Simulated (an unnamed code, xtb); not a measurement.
## Relative energy of two structures of BGeHO

Structure I: `[BH]1[O][Ge]1`, a singlet. Structure II: a triplet given by its coordinates. Both are isolated molecules in the gas phase, relaxed with PBE0-D3(BJ)/pcseg-1.

I (Å):

```xyz
4

B    -0.4968   -0.5199    0.5826
Ge    0.3509    0.7309   -0.7795
O    -0.9811    0.7197    0.6470
H    -0.7782   -1.4851    1.2354
```

II (Å):

```xyz
4

B    -1.3768   -0.9226   -2.5625
Ge   -0.3235   -2.9252   -2.2865
O    -2.2455   -1.8088   -2.3922
H    -1.0338    0.2010   -2.7510
```

Close contacts (Å): B1–Ge2 2.28, B1–O3 1.25, Ge2–O3 2.23, B1–H4 1.19.

**Question.** Estimate which is lower in electronic energy at CCSD(T)/def2-TZVPP, and by roughly how much.

**Answer.** The CCSD(T)/def2-TZVPP calculation puts structure I lower, by 81.4 kJ/mol.

Level by level:

```
              level             geometry  E(II) − E(I) (kJ/mol)  departure from the last row (kJ/mol)  job, with rough time for the two
          HF/STO-3G             GFN2-xTB                  +120.3                                 +38.9              single point, 0.61 s
 r2SCAN-D4/def2-SVP             GFN2-xTB                   +54.6                                 −26.8               single point, 4.9 s
PBE0-D3(BJ)/pcseg-1  PBE0-D3(BJ)/pcseg-1                   +58.9                                 −22.4                optimisation, 38 s
      HF/def2-TZVPP  PBE0-D3(BJ)/pcseg-1                    +9.4                                 −72.0           part of the CCSD(T) run
     MP2/def2-TZVPP  PBE0-D3(BJ)/pcseg-1                   +84.4                                  +3.0           part of the CCSD(T) run
 CCSD(T)/def2-TZVPP  PBE0-D3(BJ)/pcseg-1                   +81.4                                                     single point, 2 min
```

None of the levels shown reverses the order. The largest departure from CCSD(T)/def2-TZVPP is that of HF/def2-TZVPP, 72.0 kJ/mol.

With harmonic frequencies from PBE0-D3(BJ)/pcseg-1 (ideal gas, rigid rotor, one conformer each, 298.15 K, 1 atm): on the last row, ΔE + ΔZPE = +79.4, ΔH = +80.8, ΔG = +74.9 kJ/mol.

Open shells are spin-unrestricted. The correlated steps freeze 11 core orbitals; the filled d shell of Ge is correlated, in a basis made for valence electrons. ΔG holds the spin degeneracy. Run with the unnamed code, xtb 6.7.1; the last row on 1 thread of Arm Neoverse V2 on a shared host.
